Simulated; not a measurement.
As+, 32 electrons, occupied as [Ar] 3d10 4s2 4p2. Method: Dirac Kohn-Sham, RPBE, spin-unpolarised, spherical densities, point nucleus; open shells fill j = l - 1/2 first; computed with a radial shooting solver on a logarithmic mesh with Libxc functionals.

Spin-orbit splittings of the eigenvalues, e(l+1/2) - e(l-1/2), with zeta = 2 splitting/(2l+1) and mean radii in bohr:

shell,occ.,splitting (eV),zeta (eV),<r> j=l-1/2,<r> j=l+1/2
2p,6,36.56,24.37,0.1746,0.1783
3p,6,5.018,3.346,0.6098,0.6204
3d,10,0.7290,0.2916,0.6743,0.6790
4p,2,0.3292,0.2195,2.298,2.336

Run time: the run behind this needed 0.18 s of wall time on one thread (processor not recorded).
